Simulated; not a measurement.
Calculated with an electronic-structure code (gas phase, PBE0-D4/def2-TZVP geometries, no zero-point term in ΔE). CBS: MP2 limit from def2 TZ/QZ plus the TZ coupled-cluster correction, frozen cores. This one scheme is used for every species. DFT in def2-TZVPP. B3LYP here is the variant with VWN-RPA as its local correlation; programs differ in this. One conformer a species, not always the lowest.

Consider the ligand exchange at the Si–N bond: `CN(C)[SiH]([SiH3])Cl` + `C=N` → `C=N[SiH]([SiH3])Cl` + `CNC`.

```csv
level,ΔE (kcal/mol),difference from CCSD(T)/CBS
PBE-D4,3.0,-1.0
r2SCAN-D4,2.6,-1.4
PBE0-D4,3.2,-0.8
B3LYP-D4,3.1,-0.9
ωB97X-V,3.4,-0.6
ωB97M-V,3.6,-0.4
B2PLYP,2.3,-1.7
PBE,1.6,-2.4
r2SCAN,2.1,-1.9
PBE0,1.9,-2.1
B3LYP,1.0,-3.0
HF/def2-TZVPP,0.6,-3.4
MP2/def2-TZVPP,4.2,0.2
SCS-MP2/def2-TZVPP,3.8,-0.2
CCSD/def2-TZVPP,4.0,0.0
CCSD(T)/def2-TZVPP,4.4,0.4
HF/def2-QZVPP,0.5,-3.5
MP2/def2-QZVPP,4.0,0.0
SCS-MP2/def2-QZVPP,3.6,-0.4
HF/CBS(def2),0.5,-3.5
MP2/CBS(def2),3.8,-0.2
CCSD/CBS(def2),3.6,-0.4
CCSD(T)/CBS,4.0,0
```

Largest T1 diagnostic among the species: 0.013.

In def2-TZVPP, CCSD(T) changes the Hartree–Fock value by +3.8 kcal/mol (the triples alone add +0.4 kcal/mol) and MP2 changes it by +3.7 kcal/mol. The D4 term adds +2.1 kcal/mol with B3LYP and +1.2 kcal/mol with PBE0; it sums over pairs of atoms, weighted by their polarisabilities, and B3LYP, whose exchange is more repulsive, gets the larger term.

CCSD(T)/CBS has its own doubt, a few kJ/mol and more with outer-core shells, so smaller differences from it don't rank the levels.

Wall times of runs on species here (5 to 16 atoms): PBE-D4/def2-TZVPP single point (4 runs), 1.2 to 5.5 s each on 2 to 8 threads; B97M-V/def2-TZVPP single point (3 runs), 3.2 to 20 s each on 2 to 8 threads; CCSD(T)/def2-QZVPP single point, 21 s on 2 threads; CCSD(T)/def2-TZVPP single point (4 runs), 2.5 s to 15 min each on 2 to 8 threads. The processor was Arm Neoverse V1 (where recorded). Some hosts were shared, so the times are rough. The program was a development build.
